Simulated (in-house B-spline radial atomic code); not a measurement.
## RPA and G0W0 on HSE06: the copernicium ion Cn⁺

Configuration [Rn] 5f14 6d10 7s1, highest spin, mean-field start HSE06. Computed with a B-spline radial code for spherical atoms: all electrons, scalar-relativistic (spin-free one-electron X2C), finite nucleus, each spin shell either full or empty, empty states to l = 9 with an (l + 1/2)⁻⁴ tail; G0W0 by contour deformation at full frequency.

The configuration is carried over from the isoelectronic series.

Without the two-electron picture change, the correlation of inner shells comes somewhat too large for so heavy an element.

RPA overbinds a lone outer s electron by self-correlation, and G0W0 tends to as well.

Command:
```bash
python run_gw.py task.json out
```
Settings (radii: box in bohr, nucleus in fm):
```
Z                        112
electrons                111
configuration            [Rn] 5f14 6d10 7s1
hamiltonian              x2c
method                   hse06
lmax                     9
rms_radius               6.07159
spin_polarised           True
box_radius               23.78
intervals                69
```

Cost of the run: 30 s on 1 thread of Arm Neoverse N1, with other jobs on the host.

Energies (hartree):

```csv
term,value
mean-field total,-47023.99368
Hartree-Fock functional on these orbitals,-47009.51309
direct second order,-12.244
second-order exchange,2.9437
SOSEX correction,2.778
```

(1) What is the RPA correlation energy, and what remains with SOSEX?

Quasi-particle levels (eV):

```tsv
level	occupied	mean field	Σx - vxc	Σc	QP weight	G0W0
6d down	yes	-18.009	-4.20	?	?	?
7s down	no	-16.248	5.36	-2.70	0.908	-13.592
```

G0W0 = mean field + (Σx - vxc) + Σc, with Σc (partial-wave tail included) taken at the quasi-particle energy. Only the outer levels were computed. Levels of low weight are left out.

(2) Where does G0W0 put 6d down?

Answers

(1) RPA gives -10.782 hartree (-2.64 eV per electron); RPA + SOSEX gives -8.004, and the second-order doubles -9.3007 hartree (no singles). SOSEX takes back 26 % of the RPA value.

(2) At -22.742 eV, with Σc = -0.53 eV and a quasi-particle weight of 0.826.
